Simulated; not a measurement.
Reactions of CH₅GeN, SMILES `[CH3][Ge][NH2]`.

Program: an electronic-structure code. Geometries: PBE0-D4/def2-TZVP. ΔE: electronic, gas phase. CCSD(T)/CBS adds triple-zeta CCSD(T) − MP2 to the extrapolated MP2 energy (def2 sets, frozen cores). This one scheme is used for every species. def2 core potentials past Kr. For Br, Cd, Ge, Se, Ti outer-core shells are correlated without core-valence functions, which leaves a few kJ/mol of doubt a bond. Scalar relativity is left out up to krypton. Each species was taken in one conformer, which may not be the lowest.

```
                                                                                 reaction  CCSD(T)/CBS(def2) (kJ/mol)
                    `[CH3][Ge][NH2]` + `ClC1O[SiH2]O1` → `[CH3][Ge][Cl]` + `NC1O[SiH2]O1`                           ?
                    `[CH3][Ge][NH2]` + `[OH][Cd][Cl]` → `[NH2][Ge][Cl]` + `[CH3][Cd][OH]`                         -13
            `[CH3][Ge][NH2]` + `[SiH3][AlH][Br]` → `[CH3][Al]([SiH3])[Br]` + `[NH2][GeH]`                         -13
                      `[CH3][Ge][NH2]` + `O[Si]O[SiH3]` → `[NH2][Ge][O][SiH3]` + `C[Si]O`                          60
`[CH3][Ge][NH2]` + `[SH][Ti]([Cl])([Cl])[Cl]` → `C[S][Ti]([Cl])([Cl])[Cl]` + `[NH2][GeH]`                          38
                               `[CH3][Ge][NH2]` + `CS[Si]S` → `[NH2][Ge][SH]` + `C[Si]SC`                           ?
                     `[CH3][Ge][NH2]` + `CCC(CC)C(C)C` → `C[CH](C)[Ge][NH2]` + `CCC(C)CC`                          13
                  `[CH3][Ge][NH2]` + `CS[SiH2][GeH3]` → `C[S][Ge][NH2]` + `C[SiH2][GeH3]`                           ?
              `[CH3][Ge][NH2]` + `[OH][GeH2][SeH]` → `[NH2][Ge][OH]` + `[CH3][GeH2][SeH]`                         -54
```

**Question.** Fill in the missing values. (Estimate.)

**Answer.** The calculation gave: `[CH3][Ge][NH2]` + `ClC1O[SiH2]O1` → `[CH3][Ge][Cl]` + `NC1O[SiH2]O1`: -74.2 kJ/mol; `[CH3][Ge][NH2]` + `CS[Si]S` → `[NH2][Ge][SH]` + `C[Si]SC`: -12.5 kJ/mol; `[CH3][Ge][NH2]` + `CS[SiH2][GeH3]` → `C[S][Ge][NH2]` + `C[SiH2][GeH3]`: -50.5 kJ/mol.

Largest T1 diagnostic: 0.026, for `[SH][Ti]([Cl])([Cl])[Cl]`, so its coupled-cluster energy is less sure.

Wall-clock times of runs on species here (4 to 26 atoms): PBE0-D4/def2-TZVP relaxation (27 runs), 7 to 87 s each on 2 to 8 threads, plus one NVIDIA H100 GPU for 4 of the runs; PBE0-D4/def2-TZVP vibrational analysis (20 runs), 20 s to 3.7 min each on 2 to 8 threads. They ran on various AMD EPYC, Arm Neoverse and Intel Xeon processors (where recorded). Some hosts and some GPUs were shared, and the program was a development build.
